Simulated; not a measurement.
Mc I, 115 electrons, occupied as [Rn] 5f14 6d10 7s2 7p2.75 7d0.25 (fractional occupations, a model configuration).

Calculated with a radial shooting solver on a logarithmic mesh with Libxc functionals: scalar-relativistic Kohn-Sham, SCAN, spin-unpolarised, spherical densities, finite nucleus; meta-GGA in the generalised Kohn-Sham scheme; Fermi nuclear charge, rms radius 6.1 fm (estimated from 0.836 A^(1/3) + 0.57 fm).

Energy parts (eV):
total: -1372382.37
kinetic: 1862603.03
electron-nucleus: -3698382.90
Hartree: 482965.46
exchange-correlation: -19567.96

Orbitals (lengths in bohr, moments of r in powers of bohr):
orbital  occ.  eigenvalue (eV)      <r^4>       <r>
1s          2        -207049.4  5.219e-08  0.009298
2s          2        -42786.20  6.214e-06   0.03908
2p          6        -31478.80  8.051e-06   0.04012
3s          2        -11569.69  0.0002229    0.1024
3p          6        -8559.811  0.0003484    0.1131
3d         10        -6831.969  0.0002852    0.1048
4s          2        -3366.333   0.004145    0.2185
4p          6        -2393.046   0.006992    0.2476
4d         10        -1733.765   0.008562    0.2561
4f         14        -1137.060   0.007665    0.2426
5s          2        -902.7265    0.05899    0.4301
5p          6        -578.1179     0.1097    0.4999
5d         10        -334.7317     0.1842    0.5612
5f         14        -114.0165     0.4006    0.6552
6s          2        -177.1183     0.9644    0.8653
6p          6         -87.6320      2.422     1.080
6d         10         -23.4710      9.936     1.469
7s          2         -19.9861      35.87     2.079
7p       2.75          -5.7123      207.2     3.144
7d       0.25          -0.2415     611400     24.70

The highest occupied level is 7d at -0.242 eV. The density falls to 0.001 e/bohr^3 at r = 4.77 bohr.

Time and hardware: the run behind this took 2 s of wall time on one thread of Intel Xeon Platinum 8488C. The host was shared, so the time is rough.
